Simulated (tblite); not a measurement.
Compound: C₅H₁₃PS.
SMILES with atom numbers: `[CH3:1][CH2:2][CH2:3][P:4]([CH3:5])([CH3:6])=[S:7]` (hydrogens: H8, H9, H10 on C1; H11, H12 on C2; H13, H14 on C3; H15, H16, H17 on C5; H18, H19, H20 on C6)

Computed geometry: GFN2-xTB, gas phase.

Problem. What internal coordinates does the optimisation give?

Solution. 
```json
{"bond": "C1–C2", "length (Å)": "1.523", "order": "single"}
{"bond": "C2–C3", "length (Å)": "1.524", "order": "single"}
{"bond": "C3–P4", "length (Å)": "1.849", "order": "single"}
{"bond": "P4–C5, P4–C6", "length (Å)": "1.839", "order": "single"}
{"bond": "P4=S7", "length (Å)": "1.939", "order": "double"}
{"bond": "C1–H8, C1–H9, C1–H10", "length (Å)": "1.088", "order": "single"}
{"bond": "C2–H11, C2–H12", "length (Å)": "1.093", "order": "single"}
{"bond": "C3–H13, C3–H14", "length (Å)": "1.094", "order": "single"}
{"bond": "C5–H15 and 5 like bonds", "length (Å)": "1.089", "order": "single"}
```

Bonds in one row agree within 0.01 Å and their mean is given. Orders are formal, as drawn. A selection of angles:
```json
{"angle": "C2–C1–H8", "degrees": "110.7"}
{"angle": "C2–C1–H9", "degrees": "110.3"}
{"angle": "H8–C1–H9", "degrees": "108.4"}
{"angle": "C1–C2–C3", "degrees": "111.6"}
{"angle": "C1–C2–H11", "degrees": "109.8"}
{"angle": "C3–C2–H11", "degrees": "108.5"}
{"angle": "H11–C2–H12", "degrees": "107.7"}
{"angle": "C2–C3–P4", "degrees": "110.9"}
{"angle": "C2–C3–H13", "degrees": "109.9"}
{"angle": "C2–C3–H14", "degrees": "111.4"}
{"angle": "P4–C3–H13", "degrees": "106.3"}
{"angle": "P4–C3–H14", "degrees": "109.6"}
{"angle": "H13–C3–H14", "degrees": "108.6"}
{"angle": "C3–P4–C5", "degrees": "105.0"}
{"angle": "C3–P4–C6", "degrees": "103.3"}
{"angle": "C3–P4–S7", "degrees": "115.1"}
{"angle": "C5–P4–C6", "degrees": "103.6"}
{"angle": "C5–P4–S7", "degrees": "114.1"}
{"angle": "P4–C5–H15", "degrees": "111.7"}
{"angle": "P4–C5–H16", "degrees": "107.9"}
{"angle": "H15–C5–H16", "degrees": "110.0"}
{"angle": "H16–C5–H17", "degrees": "108.4"}
```

Dihedral angles: C1–C2–C3–P4 173° (antiperiplanar); C2–C3–P4–C5 72° (synclinal). The mirror-image conformer, all signs reversed, is as good.

P4 (phosphorus bonded to 3 C and S) is distorted tetrahedral (angles from 103.3° to 115.1°). Of the pairs four or more bonds apart, S7···H11 is among the closest relative to their van der Waals radii: 2.96 Å, 99 % of the sum of Bondi's values.

Point group: C1 (no symmetry element, even within 0.4 Å). Its GFN2-xTB frequencies are all real (lowest 56 cm⁻¹). The numbers are those of one conformer. 3 starts were optimised and ended at 0.00, 0.01 and 2.03 kcal/mol (GFN2-xTB); the lowest of these is shown.

Wall times with 20 atoms in the input: GFN2-xTB geometry optimisation, 0.57 s; GFN2-xTB harmonic vibrations run, 0.8 s. They ran on one thread of Arm Neoverse V1. Each time covers all that its run computed. The hosts were shared with other jobs.
